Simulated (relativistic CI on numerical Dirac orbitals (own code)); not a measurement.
## Electric-dipole transitions in Cm52+

Computed by Dirac-Coulomb-Breit CI, KLI orbitals optimised for each configuration, QED by a radiative potential, unscaled Slater integrals (own radial code, finite nucleus).

Configurations in the expansion (outside the closed core [Ar] 3d10): 4s²4p⁶4d⁸, 4s²4p⁶4d⁷4f, 4s²4p⁵4d⁹, 4s²4p⁵4d⁸4f, 4s4p⁶4d⁹, 4s4p⁶4d⁸4f, 4s²4p⁶4d⁷5s, 4s²4p⁶4d⁶4f5s, 4s²4p⁶4d⁷5p, 4s²4p⁵4d⁸5s, 4s²4p⁶4d⁷5f, 4p⁶4d⁹4f, 4s²4p⁶4d⁶5s5p, 4s4p⁶4d⁷4f5s, 4s²4p⁵4d⁸5d, 4s²4p⁶4d⁷6p, 4s4p⁶4d⁸5p, 4s²4p⁵4d⁸5g, 4s²4p⁶4d⁷6f, 4p⁶4d⁹5p, 4s²4p⁵4d⁸6s, 4p⁶4d⁸4f5s, 4s²4p⁶4d⁷7p, 4p⁶4d¹⁰, 4p⁵4d¹⁰4f, 4p⁶4d⁹5s, 4p⁵4d¹⁰5s, 4p⁵4d⁹4f5s. Double excitations out of closed p, d and f shells are left out; levels of such configurations are missing from the list, as are those of other unlisted configurations, and high levels can miss mixing partners. These lack a partner that the ground configuration has and come out too high: 4s²4p⁵4d⁸5d, 4s²4p⁵4d⁸5g, 4s²4p⁵4d⁸6s.

| λ vac (Å) | Lower | Upper | A (s⁻¹) | E lower (10³ cm⁻¹) | E upper (10³ cm⁻¹) |
| --- | --- | --- | --- | --- | --- |
| 19.078 | 4s²4p⁶4d⁸ ³F3 [4] | 4s²4p⁵4d⁹ ¹F°3 [348] | 4.78e+12 | 545.3 | 5786.8 |
| 19.191 | 4s²4p⁶4d⁸ ³F3 [4] | 4s²4p⁵4d⁹ ³P°2 [341] | 5.66e+12 | 545.3 | 5756.1 |
| 19.335 | 4s²4p⁶4d⁸ ¹G4 [7] | 4s²4p⁵4d⁹ ¹F°3 [348] | 1.21e+13 | 615.0 | 5786.8 |
| 19.363 | 4s²4p⁶4d⁸ ³P2 [5] | 4s²4p⁵4d⁹ ³P°2 [341] | 6.96e+12 | 591.7 | 5756.1 |
| 19.444 | 4s²4p⁶4d⁸ ³P1 [6] | 4s²4p⁵4d⁹ ³P°2 [341] | 5.58e+12 | 613.0 | 5756.1 |
| 28.937 | 4s²4p⁶4d⁸ ³F4 [1] | 4s²4p⁶4d⁷4f ³D°3 [148] | 4.62e+12 | 0.0 | 3455.7 |
| 29.138 | 4s²4p⁶4d⁸ ³F4 [1] | 4s²4p⁶4d⁷4f ³D°3 [146] | 4.35e+12 | 0.0 | 3432.0 |
| 29.160 | 4s²4p⁶4d⁸ ³F3 [4] | 4s²4p⁶4d⁷4f ³G°3 [209] | 2.08e+12 | 545.3 | 3974.7 |
| 29.219 | 4s²4p⁶4d⁸ ¹D2 [2] | 4s²4p⁶4d⁷4f ¹D°2 [150] | 8.91e+12 | 43.3 | 3465.7 |
| 29.276 | 4s²4p⁶4d⁸ ³F3 [4] | 4s²4p⁶4d⁷4f ³F°3 [206] | 2.07e+12 | 545.3 | 3961.1 |
| 29.278 | 4s²4p⁶4d⁸ ³F4 [1] | 4s²4p⁶4d⁷4f ³G°4 [143] | 1.83e+12 | 0.0 | 3415.5 |
| 29.304 | 4s²4p⁶4d⁸ ¹D2 [2] | 4s²4p⁶4d⁷4f ¹P°1 [149] | 8.02e+12 | 43.3 | 3455.8 |
| 29.304 | 4s²4p⁶4d⁸ ¹D2 [2] | 4s²4p⁶4d⁷4f ³D°3 [148] | 4.84e+12 | 43.3 | 3455.7 |
| 29.336 | 4s²4p⁶4d⁸ ³P2 [5] | 4s²4p⁶4d⁷4f ³D°2 [210] | 4.14e+12 | 591.7 | 4000.4 |
| 29.341 | 4s²4p⁶4d⁸ ¹S0 [3] | 4s²4p⁶4d⁷4f ¹P°1 [154] | 8.45e+12 | 148.0 | 3556.2 |
| 29.364 | 4s²4p⁶4d⁸ ³F4 [1] | 4s²4p⁶4d⁷4f ³F°4 [141] | 6.31e+12 | 0.0 | 3405.6 |
| 29.409 | 4s²4p⁶4d⁸ ³F4 [1] | 4s²4p⁶4d⁷4f ³G°5 [139] | 7.30e+12 | 0.0 | 3400.3 |
| 29.434 | 4s²4p⁶4d⁸ ³P1 [6] | 4s²4p⁶4d⁷4f ³D°1 [212] | 5.72e+12 | 613.0 | 4010.5 |
| 29.510 | 4s²4p⁶4d⁸ ¹D2 [2] | 4s²4p⁶4d⁷4f ³D°3 [146] | 2.46e+12 | 43.3 | 3432.0 |
| 29.521 | 4s²4p⁶4d⁸ ³P1 [6] | 4s²4p⁶4d⁷4f ³D°2 [210] | 2.66e+12 | 613.0 | 4000.4 |
| 29.523 | 4s²4p⁶4d⁸ ¹G4 [7] | 4s²4p⁶4d⁷4f ¹H°5 [211] | 8.04e+12 | 615.0 | 4002.2 |
| 29.547 | 4s²4p⁶4d⁸ ³F3 [4] | 4s²4p⁶4d⁷4f ³D°2 [201] | 3.86e+12 | 545.3 | 3929.8 |
| 29.559 | 4s²4p⁶4d⁸ ³P2 [5] | 4s²4p⁶4d⁷4f ³G°3 [209] | 2.93e+12 | 591.7 | 3974.7 |
| 29.683 | 4s²4p⁶4d⁸ ³F3 [4] | 4s²4p⁶4d⁷4f ³G°4 [200] | 6.66e+12 | 545.3 | 3914.2 |
| 29.762 | 4s²4p⁶4d⁸ ³P2 [5] | 4s²4p⁶4d⁷4f ¹F°3 [203] | 3.57e+12 | 591.7 | 3951.7 |
| 29.774 | 4s²4p⁶4d⁸ ¹G4 [7] | 4s²4p⁶4d⁷4f ¹G°4 [208] | 6.35e+12 | 615.0 | 3973.6 |
| 29.786 | 4s²4p⁶4d⁸ ³F2 [8] | 4s²4p⁶4d⁷4f ³G°3 [222] | 7.64e+12 | 1126.6 | 4483.9 |
| 29.942 | 4s²4p⁶4d⁸ ³P2 [5] | 4s²4p⁶4d⁷4f ³S°1 [202] | 4.99e+12 | 591.7 | 3931.4 |
| 29.970 | 4s²4p⁶4d⁸ ¹G4 [7] | 4s²4p⁶4d⁷4f ¹F°3 [203] | 2.43e+12 | 615.0 | 3951.7 |
| 30.150 | 4s²4p⁶4d⁸ ³P1 [6] | 4s²4p⁶4d⁷4f ³D°2 [201] | 2.72e+12 | 613.0 | 3929.8 |
| 30.528 | 4s²4p⁶4d⁸ ³P0 [9] | 4s²4p⁶4d⁷4f ¹P°1 [223] | 5.41e+12 | 1247.2 | 4522.9 |
| 31.367 | 4s²4p⁶4d⁸ ³F2 [8] | 4s²4p⁶4d⁷4f ³F°2 [218] | 3.83e+12 | 1126.6 | 4314.6 |
| 33.900 | 4s²4p⁶4d⁷4f ³I°7 [30] | 4s²4p⁵4d⁸4f ³H6 [306] | 2.76e+12 | 2608.8 | 5558.7 |
| 33.901 | 4s²4p⁶4d⁷4f ³I°7 [16] | 4s²4p⁵4d⁸4f ³H6 [282] | 2.05e+12 | 2450.3 | 5400.0 |
| 33.903 | 4s²4p⁶4d⁷4f ³G°4 [10] | 4s²4p⁵4d⁸4f ³F3 [267] | 2.07e+12 | 2400.1 | 5349.7 |
| 33.921 | 4s²4p⁶4d⁷4f ³H°6 [15] | 4s²4p⁵4d⁸4f ³G5 [279] | 2.02e+12 | 2444.1 | 5392.1 |
| 33.958 | 4s²4p⁶4d⁷4f ⁵I°8 [27] | 4s²4p⁵4d⁸4f ⁵H7 [303] | 3.36e+12 | 2588.2 | 5533.1 |
| 34.112 | 4s²4p⁶4d⁷4f ³I°7 [16] | 4s²4p⁵4d⁸4f ³H6 [277] | 1.32e+12 | 2450.3 | 5381.8 |
| 34.118 | 4s²4p⁶4d⁷4f ⁵G°5 [11] | 4s²4p⁵4d⁸4f ³G4 [265] | 1.73e+12 | 2416.5 | 5347.4 |
| 35.838 | 4s²4p⁶4d⁷4f ⁵G°5 [11] | 4s²4p⁵4d⁸4f ³H5 [246] | 9.81e+11 | 2416.5 | 5206.8 |
| 35.950 | 4s²4p⁶4d⁷4f ³H°6 [15] | 4s²4p⁵4d⁸4f ³H6 [248] | 1.49e+12 | 2444.1 | 5225.7 |
| 36.064 | 4s²4p⁶4d⁷4f ⁵I°8 [27] | 4s²4p⁵4d⁸4f ⁵I8 [272] | 1.51e+12 | 2588.2 | 5361.1 |
| 36.129 | 4s²4p⁶4d⁷4f ³I°7 [16] | 4s²4p⁵4d⁸4f ³I7 [247] | 1.64e+12 | 2450.3 | 5218.2 |
| 36.151 | 4s²4p⁶4d⁸ ³F4 [1] | 4s²4p⁵4d⁹ ³F°4 [41] | 5.07e+11 | 0.0 | 2766.2 |
| 36.311 | 4s²4p⁶4d⁸ ³F4 [1] | 4s²4p⁶4d⁷4f ³H°5 [39] | 5.35e+11 | 0.0 | 2754.0 |

Terms are leading LS components. Brackets give the number of a level in order of energy, since labels repeat. The list gives strong lines, with weight on those to low levels, without lines whose two gauges differ by over a factor of 2.5, among the lowest 400 of 5120 levels, so that lines to higher ones, which can be the strongest, are missing. Levels whose partners in the same complex of configurations lie outside the list can be far off, and so can their lines. Rates are taken at the computed energies, electric ones in the length gauge.

At this charge energies of transitions that change n are usually good to better than 1 %, and those within a shell (Δn = 0) to a few per cent.

Task: From the table, what is the radiative lifetime of 4s²4p⁵4d⁹ ³P°2?

Result: The listed rates from this level add up to about 1.82e+13 s⁻¹, 100 % of its decay; with all channels τ = 5.49e-14 s.

LS names give the leading component of a level, which can be under half, so a name can repeat, a term be missing and a line seem to break the LS rules.

Timing: the calculation behind this took 9.3 s (wall time) on one thread of Arm Neoverse N1. The host was shared with other jobs.
